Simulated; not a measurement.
The numbers below are computed, except where a source is named.
Cl8+, configuration [He] 2s1 2p5 3p1 (not the ground configuration). Code: a radial shooting solver on a logarithmic mesh with Libxc functionals. Model: scalar-relativistic Kohn-Sham, XLYP, spin-polarised, spherical densities, finite nucleus; open shells are filled with parallel spins first; Fermi nuclear charge, rms radius 3.3654 fm.

X-ray form factor f0, the Fourier transform of the density (f0(0) = 9):

| sin(theta)/lambda (1/angstrom) | f0 (electrons) |
|---|---|
| 0.05 | 8.953 |
| 0.1 | 8.817 |
| 0.15 | 8.603 |
| 0.2 | 8.329 |
| 0.25 | 8.013 |
| 0.3 | 7.674 |
| 0.4 | 6.981 |
| 0.5 | 6.320 |
| 0.6 | 5.708 |
| 0.8 | 4.611 |
| 1 | 3.675 |
| 1.25 | 2.774 |
| 1.5 | 2.166 |
| 2 | 1.534 |

Cost: the run behind this took 0.21 s (wall time) on one thread (processor not recorded).
